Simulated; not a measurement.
Consider the redistribution: `[NH2][Sn][Cl]` + `[CH3][Zn-]1[O]C(C(F)(F)F)=CC(C(F)(F)F)=[O+]1` → `FC(F)(F)C1=CC(C(F)(F)F)=[O+][Sn-]([Cl])[O]1` + `[CH3][Zn][NH2]`.

Program: an electronic-structure code. Geometries: PBE0-D4/def2-TZVP. ΔE: electronic, gas phase. CBS: MP2 limit from def2 TZ/QZ plus the TZ coupled-cluster correction, frozen cores. Functionals use def2-TZVPP. def2 core potentials past Kr. For Sn outer-core shells are correlated without core-valence functions, which leaves a few kJ/mol of doubt a bond. Scalar relativity is left out up to krypton. Each species was taken in one conformer, which may not be the lowest.

```csv
level,ΔE (kJ/mol),difference from CCSD(T)/CBS
LDA (SPW92),9.4,-5.2
revPBE-D4,3.0,-11.6
B97M-V,11.1,-3.5
PBE0-D4,14.8,0.2
CAM-B3LYP-D4,13.6,-1.0
ωB97X-V,15.4,0.8
B2PLYP,17.0,2.4
PBE-QIDH,20.4,5.8
r2SCAN0,24.0,9.4
HF/def2-SVP,62.3,47.7
MP2/def2-SVP,45.3,30.7
HF/def2-TZVPP,48.1,33.5
MP2/def2-TZVPP,8.3,-6.3
HF/def2-QZVPP,47.4,32.8
SCS-MP2/def2-QZVPP,11.7,-2.9
CCSD/CBS(def2),18.6,4.0
CCSD(T)/CBS,14.6,0
```

Largest T1 diagnostic among the species: 0.016.

At CCSD(T), def2-SVP lies +37.2 kJ/mol from the extrapolated value and def2-TZVPP +5.6 kJ/mol. From r2SCAN to r2SCAN0 (25 % exact exchange), in def2-TZVPP and without D4, ΔE moves by +7.1 kJ/mol. Leaving LDA and LC-ωPBE aside and taking each functional with its dispersion term where it has one, the values, not all of them listed here, spread over 19.4 kJ/mol, from BLYP-D4 to r2SCAN0-D4.

Wall-clock times of runs on species here (5 to 19 atoms): revPBE-D4/def2-TZVPP single point (4 runs), 0.95 to 2.5 s each on 4 to 11 threads, plus one NVIDIA H100 GPU for 2 of the runs; CCSD(T)/def2-TZVPP single point (2 runs), 19 s to 1.8 min each on 4 to 11 threads, plus one NVIDIA H100 GPU for one of the runs. They ran on various AMD EPYC and Arm Neoverse processors. The hosts were shared, and the program was a development build.
